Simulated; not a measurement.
Cost and result up the ladder for Mo(SeMe2)(CO)5 (C7H6MoO5Se) (20 atoms). Charge 0, multiplicity 1. Geometry: r2SCAN-D4/def2-SVP.

Cartesian coordinates in Å:
```
Mo -1.147 0.539 0.257
Se 1.203 0.307 -0.997
C 1.277 -1.554 -1.586
C 2.522 0.132 0.433
H 1.038 -2.221 -0.746
H 2.277 -1.767 -1.987
H 0.525 -1.669 -2.378
H 2.203 -0.645 1.142
H 3.500 -0.112 -0.005
H 2.573 1.103 0.942
C -2.898 0.724 1.176
O -3.918 0.828 1.711
C -1.570 2.195 -0.872
O -1.831 3.129 -1.493
C -0.696 -1.109 1.367
O -0.426 -2.044 1.989
C -0.281 1.731 1.672
O 0.198 2.402 2.479
C -2.022 -0.648 -1.157
O -2.525 -1.321 -1.947
```

The program on 2 threads of AMD EPYC 7R13 on a shared host and a share (18 GiB) of an NVIDIA H100 80GB HBM3. Times are rough, and most runs start from the orbitals of an earlier one. PBE0-D4/def2-TZVP serves as the yardstick here, not as an exact answer. Differences are given only for rows in sets of like size (and for xTB, whose basis is part of the method), since another set adds its own error. Binding counts from free atoms at the same level (Mo septet, Se triplet, C triplet, H doublet, O triplet; other spins of the atoms weren't run), without zero-point energy or a counterpoise term.

In the def2 sets Mo takes a core potential, while STO-3G treats all electrons; there is no spin–orbit coupling. Correlated methods freeze 21 core orbitals; core or outer-core shells of Mo, Se are correlated, in sets that lack core-valence functions. The rows differ in basis, and correlated rows in double-zeta sets carry the largest basis error. Single mean-field runs in def2-TZVP are fitted with def2-universal-jkfit.

Correlated methods converge slowly with the basis, most of all in double-zeta sets.

```csv
level,functions,wall time
HF/STO-3G,111,3 s
PBE-D4/def2-SVP,261,4.9 s
PBE0-D4/def2-SVP,261,5 s
LDA (SPW92)/def2-TZVP,496,6 s
PBE-D4/def2-TZVP (with forces),496,6.5 s
MP2/def2-TZVP,496,7 s
revPBE-D4/def2-TZVP,496,7 s
r2SCAN-D4/def2-TZVP,496,7.5 s
PBE0-D4/def2-TZVP (with forces),496,8 s
CCSD(T)/def2-SVP,261,37 s
```

Question: Estimate what each level gives for the binding energy per atom (eV).

Answer: 
```
                          level  binding energy per atom (eV)  difference from PBE0-D4/def2-TZVP (eV)                         remarks
                      HF/STO-3G                          3.25                                       –                               –
                PBE-D4/def2-SVP                          5.24                                       –                               –
               PBE0-D4/def2-SVP                          4.98                                       –                               –
          LDA (SPW92)/def2-TZVP                          5.84                                    0.91                               –
 PBE-D4/def2-TZVP (with forces)                          5.17                                    0.25                               –
                  MP2/def2-TZVP                          5.03                                    0.11  test for broken spin undecided
            revPBE-D4/def2-TZVP                          5.01                                    0.09                               –
            r2SCAN-D4/def2-TZVP                          4.94                                    0.02                               –
PBE0-D4/def2-TZVP (with forces)                          4.93                                    0.00                               –
               CCSD(T)/def2-SVP                          4.69                                       –                               –
```
